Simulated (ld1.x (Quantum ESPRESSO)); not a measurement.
**rhenium (Re): TM pseudisation with LDA (PZ), scalar-relativistic reference atom.**

ld1.x (Quantum ESPRESSO) 7.5 was run on this input:

```
&input
   title='Re', zed=75., rel=1, dft='PZ', iswitch=3,
   config='[Xe] 4f14 5d5 6s2 6p0',
   nld=3, rlderiv=2.70, eminld=-8.0, emaxld=5.0, deld=0.04
 /
 &inputp
   pseudotype=2, tm=.true., lloc=0,
   nlcc=.true., new_core_ps=.true., rcore=1.25,
   file_pseudopw='Re.UPF', file_wfcaegen='ae.wfc', file_wfcncgen='nc.wfc', file_beta='beta', file_chi='chi'
 /
3
5P  2  1   6.00   0.00  1.50  1.50  0.0
5D  3  2   5.00   0.00  2.50  2.50  0.0
5S  1  0   2.00   0.00  1.55  1.55  0.0
 &test
   configts(1)='5s2 5p6 5d5 6s2 6p0'
 /
```

Command:

```bash
ld1.x < Re.in > Re.out
```

Resulting log (shortened: banner, matrices, multipoles, cross overlaps and the repeated all-electron block are left out):

```
Program LD1 v.7.5
     --------------------------- All-electron run ----------------------------

     Re
     scalar relativistic calculation

     atomic number is 75.00
     dft =PZ   lsd =0 sic =0 latt =0  beta=0.20 tr2=1.0E-14
     Exchange-correlation= PZ
                           (   1   1   0   0   0   0   0)
     mesh =1275 r(mesh) = 100.23444 a.u. xmin = -7.00 dx = 0.01250
     1 Ry =  13.60569312 eV, c = 137.03599908

     n l     nl                  e(Ry)          e(Ha)          e(eV)
     1 0     1S 1( 2.00)     -5263.0806     -2631.5403    -71607.8595
     2 0     2S 1( 2.00)      -912.6070      -456.3035    -12416.6510
     2 1     2P 1( 6.00)      -796.6832      -398.3416    -10839.4270
     3 0     3S 1( 2.00)      -211.2509      -105.6255     -2874.2149
     3 1     3P 1( 6.00)      -177.0762       -88.5381     -2409.2439
     4 0     4S 1( 2.00)       -44.0356       -22.0178      -599.1351
     4 1     4P 1( 6.00)       -32.8221       -16.4111      -446.5677
     3 2     3D 1(10.00)      -138.2797       -69.1398     -1881.3907
     5 0     5S 1( 2.00)        -6.2846        -3.1423       -85.5064
     5 1     5P 1( 6.00)        -3.4698        -1.7349       -47.2093
     4 2     4D 1(10.00)       -18.7554        -9.3777      -255.1807
     4 3     4F 1(14.00)        -3.1310        -1.5655       -42.5991
     5 2     5D 1( 5.00)        -0.4096        -0.2048        -5.5722
     6 0     6S 1( 2.00)        -0.4529        -0.2265        -6.1624
     6 1     6P 1( 0.00)        -0.1057        -0.0528        -1.4379

     final scf error:  5.0E-15 reached in  29 iterations

     Etot =  -33365.215906 Ry,  -16682.607953 Ha, -453956.888603 eV

     Ekin =   36869.609471 Ry,   18434.804736 Ha,  501636.592027 eV
     Encl =  -82616.592699 Ry,  -41308.296350 Ha,-1124056.007133 eV
     Eh   =   13023.310770 Ry,    6511.655385 Ha,  177191.169785 eV
     Exc  =    -641.543448 Ry,    -320.771724 Ha,   -8728.643282 eV

     normalization and overlap integrals

     s(1S/1S) =  1.000000  <r> =   0.0180  <r2> =    0.0004  r(max) =   0.0112
     s(2S/2S) =  1.000000  <r> =   0.0763  <r2> =    0.0069  r(max) =   0.0644
     s(2P/2P) =  1.000000  <r> =   0.0684  <r2> =    0.0057  r(max) =   0.0527
     s(3S/3S) =  1.000000  <r> =   0.1976  <r2> =    0.0446  r(max) =   0.1818
     s(3P/3P) =  1.000000  <r> =   0.1980  <r2> =    0.0454  r(max) =   0.1795
     s(4S/4S) =  1.000000  <r> =   0.4408  <r2> =    0.2194  r(max) =   0.4148
     s(4P/4P) =  1.000000  <r> =   0.4689  <r2> =    0.2501  r(max) =   0.4306
     s(3D/3D) =  1.000000  <r> =   0.1793  <r2> =    0.0377  r(max) =   0.1470
     s(5S/5S) =  1.000000  <r> =   1.0347  <r2> =    1.2031  r(max) =   0.9347
     s(5P/5P) =  1.000000  <r> =   1.2075  <r2> =    1.6541  r(max) =   1.0592
     s(4D/4D) =  1.000000  <r> =   0.5002  <r2> =    0.2899  r(max) =   0.4415
     s(4F/4F) =  1.000000  <r> =   0.5805  <r2> =    0.4193  r(max) =   0.4148
     s(5D/5D) =  1.000000  <r> =   1.9308  <r2> =    4.5370  r(max) =   1.4298
     s(6S/6S) =  1.000000  <r> =   3.0541  <r2> =   10.6617  r(max) =   2.5409
     s(6P/6P) =  1.000000  <r> =   4.6061  <r2> =   24.9332  r(max) =   3.6057

     ------------------------ End of All-electron run ------------------------

     --------------------- Generating NC pseudopotential ---------------------

      Generating local pot.: lloc=0, matching radius rcloc =   1.5500

      Computing core charge for nlcc:

       r > 1.26 : true rho core
      Core charge pseudized with two Bessel functions
      Integrated core pseudo-charge :   9.62

      Wfc   5P  rcut= 1.503  Using Troullier-Martins method

      Wfc   5D  rcut= 2.478  Using Troullier-Martins method

     ------------------- End of pseudopotential generation -------------------

     Computing logarithmic derivative in   2.68796
     Computing logarithmic derivative in   2.68796
     Computing the partial wave expansion
       no projector for channel:   0
     R is outside the sphere for l=    1 j= 0.00
     R is outside the sphere for l=    2 j= 0.00

     ---------------------- Testing the pseudopotential ----------------------

     Re
     scalar relativistic calculation

     atomic number is 75.00   valence charge is 15.00
     dft =PZ   lsd =0 sic =0 latt =0  beta=0.20 tr2=1.0E-14
     mesh =1275 r(mesh) = 100.23444 xmin = -7.00 dx = 0.01250

     n l     nl             e AE (Ry)        e PS (Ry)    De AE-PS (Ry)
     1 0     5S   1( 2.00)       -6.28460       -6.28460       -0.00000
     2 1     5P   1( 6.00)       -3.46982       -3.46984        0.00002
     3 2     5D   1( 5.00)       -0.40955       -0.40955        0.00000
     2 0     6S   1( 2.00)       -0.45293       -0.54962        0.09669  !
     3 1     6P   1( 0.00)       -0.10568       -0.10852        0.00284

     eps = 8.2E-15  iter = 16

     Etot =  -33365.215906 Ry,  -16682.607953 Ha, -453956.888603 eV
     Etotps =  -176.946109 Ry,     -88.473055 Ha,   -2407.474462 eV

     Ekin =      47.422622 Ry,      23.711311 Ha,     645.217648 eV
     Encl =    -320.655773 Ry,    -160.327886 Ha,   -4362.744043 eV
     Ehrt =     129.056873 Ry,      64.528437 Ha,    1755.908213 eV
     Ecxc =     -36.170165 Ry,     -18.085082 Ha,    -492.120161 eV
     (Ecc =     -14.649841 Ry,      -7.324921 Ha,    -199.321242 eV)
     Epseu=       3.400333 Ry,       1.700166 Ha,      46.263881 eV

     ---------------------- End of pseudopotential test ----------------------
```

The potential misses its own reference levels by up to 1.3 eV, so it is not fit for use. ld1.x takes every shell without a wave as core, so the model core holds the 6s electrons as well and exchange and correlation see them twice. This cancels in the reference configuration, but the file is broken for other ones, and its errors say nothing about a proper core correction.

Generation and configuration tests took about 2.5 s on one core of a shared server CPU.

Transferability test of the new file with ld1.x, input:

```
&input
   title='Re', zed=75., rel=1, dft='PZ', iswitch=2,
   config='[Xe] 4f14 5d5 6s2 6p0'
 /
 &test
   file_pseudo='Re.UPF', nconf=10,
   configts(1)='5s2 5p6 5d5 6s2 6p0',
   configts(2)='5s2 5p6 5d5 6s1 6p0',
   configts(3)='5s2 5p6 5d5 6s0 6p0',
   configts(4)='5s2 5p6 5d4 6s0 6p0',
   configts(5)='5s2 5p6 5d5 6s0 6p2',
   configts(6)='5s2 5p6 5d4 6s2 6p1',
   configts(7)='5s2 5p6 5d6 6s0 6p0',
   configts(8)='5s2 5p6 5d5 6s1 6p1',
   configts(9)='5s2 5p6 5d5 6s2 6p0', lsdts(9)=1,
   configts(10)='5s2 5p6 5d5 6s1 6p0', lsdts(10)=1
 /
```

```bash
ld1.x < Re.test.in > Re.test.out
```

Pseudopotential blocks of its output, shortened (energy terms left out):

```
     ---------------------- Testing the pseudopotential ----------------------

     n l     nl             e AE (Ry)        e PS (Ry)    De AE-PS (Ry)
     1 0     5S   1( 2.00)       -6.28460       -6.28460       -0.00000
     2 1     5P   1( 6.00)       -3.46982       -3.46984        0.00002
     3 2     5D   1( 5.00)       -0.40955       -0.40955        0.00000
     2 0     6S   1( 2.00)       -0.45293       -0.54962        0.09669  !
     3 1     6P   1( 0.00)       -0.10568       -0.10852        0.00284

     eps = 9.3E-15  iter = 16

     Etot =  -33365.215906 Ry,  -16682.607953 Ha, -453956.888603 eV
     Etotps =  -176.946109 Ry,     -88.473055 Ha,   -2407.474462 eV

     ---------------------- End of pseudopotential test ----------------------

          ---------------------- Testing the pseudopotential ----------------------

     n l     nl             e AE (Ry)        e PS (Ry)    De AE-PS (Ry)
     1 0     5S   1( 2.00)       -6.86127       -6.93159        0.07032  !
     2 1     5P   1( 6.00)       -4.04755       -4.10983        0.06227  !
     3 2     5D   1( 5.00)       -0.97082       -1.02031        0.04950  !
     2 0     6S   1( 1.00)       -0.95563       -1.11383        0.15820  !
     3 1     6P   1( 0.00)       -0.52681       -0.56738        0.04057  !

     eps = 5.6E-15  iter = 15

     Etot =  -33364.516480 Ry,  -16682.258240 Ha, -453947.372430 eV
     Etotps =  -176.120031 Ry,     -88.060015 Ha,   -2396.235092 eV
     dEtot_ae =       0.699426 Ry
     dEtot_ps =       0.826078 Ry,   Delta E=      -0.126653 Ry

     ---------------------- End of pseudopotential test ----------------------

          ---------------------- Testing the pseudopotential ----------------------

     n l     nl             e AE (Ry)        e PS (Ry)    De AE-PS (Ry)
     1 0     5S   1( 2.00)       -7.51466       -7.67127        0.15661  !
     2 1     5P   1( 6.00)       -4.70029       -4.83703        0.13673  !
     3 2     5D   1( 5.00)       -1.59690       -1.70526        0.10836  !
     2 0     6S   1( 0.00)       -1.50236       -1.73949        0.23714  !
     3 1     6P   1( 0.00)       -0.99823       -1.09473        0.09650  !

     eps = 3.5E-15  iter = 15

     Etot =  -33363.290564 Ry,  -16681.645282 Ha, -453930.692986 eV
     Etotps =  -174.698089 Ry,     -87.349044 Ha,   -2376.888584 eV
     dEtot_ae =       1.925342 Ry
     dEtot_ps =       2.248021 Ry,   Delta E=      -0.322678 Ry

     ---------------------- End of pseudopotential test ----------------------

          ---------------------- Testing the pseudopotential ----------------------

     n l     nl             e AE (Ry)        e PS (Ry)    De AE-PS (Ry)
     1 0     5S   1( 2.00)       -8.48090       -8.65671        0.17582  !
     2 1     5P   1( 6.00)       -5.64701       -5.80237        0.15536  !
     3 2     5D   1( 4.00)       -2.45350       -2.58113        0.12764  !
     2 0     6S   1( 0.00)       -2.18819       -2.49452        0.30633  !
     3 1     6P   1( 0.00)       -1.58949       -1.72154        0.13205  !

     eps = 3.3E-15  iter = 26

     Etot =  -33361.273408 Ry,  -16680.636704 Ha, -453903.248176 eV
     Etotps =  -172.562133 Ry,     -86.281067 Ha,   -2347.827433 eV
     dEtot_ae =       3.942499 Ry
     dEtot_ps =       4.383976 Ry,   Delta E=      -0.441477 Ry

     ---------------------- End of pseudopotential test ----------------------

          ---------------------- Testing the pseudopotential ----------------------

     n l     nl             e AE (Ry)        e PS (Ry)    De AE-PS (Ry)
     1 0     5S   1( 2.00)       -6.51949       -6.61071        0.09122  !
     2 1     5P   1( 6.00)       -3.70445       -3.77931        0.07486  !
     3 2     5D   1( 5.00)       -0.62046       -0.66986        0.04940  !
     2 0     6S   1( 0.00)       -0.60662       -0.75360        0.14698  !
     3 1     6P   1( 2.00)       -0.21443       -0.22766        0.01323  !

     eps = 6.9E-15  iter = 20

     Etot =  -33364.477317 Ry,  -16682.238659 Ha, -453946.839585 eV
     Etotps =  -175.979207 Ry,     -87.989603 Ha,   -2394.319085 eV
     dEtot_ae =       0.738589 Ry
     dEtot_ps =       0.966902 Ry,   Delta E=      -0.228313 Ry

     ---------------------- End of pseudopotential test ----------------------

          ---------------------- Testing the pseudopotential ----------------------

     n l     nl             e AE (Ry)        e PS (Ry)    De AE-PS (Ry)
     1 0     5S   1( 2.00)       -6.59167       -6.57677       -0.01490  !
     2 1     5P   1( 6.00)       -3.76402       -3.75355       -0.01047  !
     3 2     5D   1( 4.00)       -0.63908       -0.63371       -0.00537  !
     2 0     6S   1( 2.00)       -0.58591       -0.70030        0.11439  !
     3 1     6P   1( 1.00)       -0.18669       -0.18736        0.00067

     eps = 9.4E-15  iter = 22

     Etot =  -33364.839590 Ry,  -16682.419795 Ha, -453951.768566 eV
     Etotps =  -176.573986 Ry,     -88.286993 Ha,   -2402.411464 eV
     dEtot_ae =       0.376316 Ry
     dEtot_ps =       0.372124 Ry,   Delta E=       0.004192 Ry

     ---------------------- End of pseudopotential test ----------------------

          ---------------------- Testing the pseudopotential ----------------------

     n l     nl             e AE (Ry)        e PS (Ry)    De AE-PS (Ry)
     1 0     5S   1( 2.00)       -6.67317       -6.80236        0.12919  !
     2 1     5P   1( 6.00)       -3.87099       -3.98125        0.11026  !
     3 2     5D   1( 6.00)       -0.84451       -0.92666        0.08215  !
     2 0     6S   1( 0.00)       -0.88881       -1.06248        0.17368  !
     3 1     6P   1( 0.00)       -0.48391       -0.54269        0.05878  !

     eps = 5.0E-15  iter = 18

     Etot =  -33364.501352 Ry,  -16682.250676 Ha, -453947.166592 eV
     Etotps =  -176.004944 Ry,     -88.002472 Ha,   -2394.669250 eV
     dEtot_ae =       0.714555 Ry
     dEtot_ps =       0.941166 Ry,   Delta E=      -0.226611 Ry

     ---------------------- End of pseudopotential test ----------------------

          ---------------------- Testing the pseudopotential ----------------------

     n l     nl             e AE (Ry)        e PS (Ry)    De AE-PS (Ry)
     1 0     5S   1( 2.00)       -6.40874       -6.45204        0.04330  !
     2 1     5P   1( 6.00)       -3.59403       -3.62994        0.03591  !
     3 2     5D   1( 5.00)       -0.52217       -0.54637        0.02420  !
     2 0     6S   1( 1.00)       -0.53684       -0.65862        0.12178  !
     3 1     6P   1( 1.00)       -0.16737       -0.17499        0.00762  !

     eps = 6.8E-15  iter = 21

     Etot =  -33364.858234 Ry,  -16682.429117 Ha, -453952.022223 eV
     Etotps =  -176.484130 Ry,     -88.242065 Ha,   -2401.188910 eV
     dEtot_ae =       0.357672 Ry
     dEtot_ps =       0.461980 Ry,   Delta E=      -0.104307 Ry

     ---------------------- End of pseudopotential test ----------------------

          ---------------------- Testing the pseudopotential ----------------------

     n l     nl             e AE (Ry)        e PS (Ry)    De AE-PS (Ry)
     1 0     5S   1( 1.00)       -6.31964       -6.31727       -0.00236
     2 1     5P   1( 3.00)       -3.52166       -3.51899       -0.00266
     3 2     5D   1( 5.00)       -0.47424       -0.46840       -0.00585  !
     2 0     6S   1( 1.00)       -0.49344       -0.58605        0.09260  !
     3 1     6P   1( 0.00)       -0.12278       -0.12185       -0.00092
     1 0     5S   2( 1.00)       -6.18425       -6.17992       -0.00434
     2 1     5P   2( 3.00)       -3.35123       -3.34754       -0.00368
     3 2     5D   2( 0.00)       -0.28848       -0.29347        0.00499
     2 0     6S   2( 1.00)       -0.38399       -0.48009        0.09610  !
     3 1     6P   2( 0.00)       -0.08106       -0.08608        0.00502  !

     eps = 3.0E-15  iter = 19

     Etot =  -33365.444613 Ry,  -16682.722307 Ha, -453960.000321 eV
     Etotps =  -177.163742 Ry,     -88.581871 Ha,   -2410.435507 eV
     dEtot_ae =      -0.228707 Ry
     dEtot_ps =      -0.217633 Ry,   Delta E=      -0.011074 Ry

     ---------------------- End of pseudopotential test ----------------------

          ---------------------- Testing the pseudopotential ----------------------

     n l     nl             e AE (Ry)        e PS (Ry)    De AE-PS (Ry)
     1 0     5S   1( 1.00)       -6.89796       -6.96707        0.06910  !
     2 1     5P   1( 3.00)       -4.10200       -4.16324        0.06124  !
     3 2     5D   1( 5.00)       -1.04522       -1.09016        0.04494  !
     2 0     6S   1( 1.00)       -1.01512       -1.16533        0.15021  !
     3 1     6P   1( 0.00)       -0.56340       -0.59557        0.03217  !
     1 0     5S   2( 1.00)       -6.75308       -6.81444        0.06136  !
     2 1     5P   2( 3.00)       -3.91635       -3.97269        0.05635  !
     3 2     5D   2( 0.00)       -0.80369       -0.87278        0.06909  !
     2 0     6S   2( 0.00)       -0.80010       -1.00513        0.20503  !
     3 1     6P   2( 0.00)       -0.41952       -0.51192        0.09240  !

     eps = 4.5E-15  iter = 17

     Etot =  -33364.844653 Ry,  -16682.422326 Ha, -453951.837445 eV
     Etotps =  -176.425294 Ry,     -88.212647 Ha,   -2400.388411 eV
     dEtot_ae =       0.371253 Ry
     dEtot_ps =       0.520815 Ry,   Delta E=      -0.149562 Ry

     ---------------------- End of pseudopotential test ----------------------
```
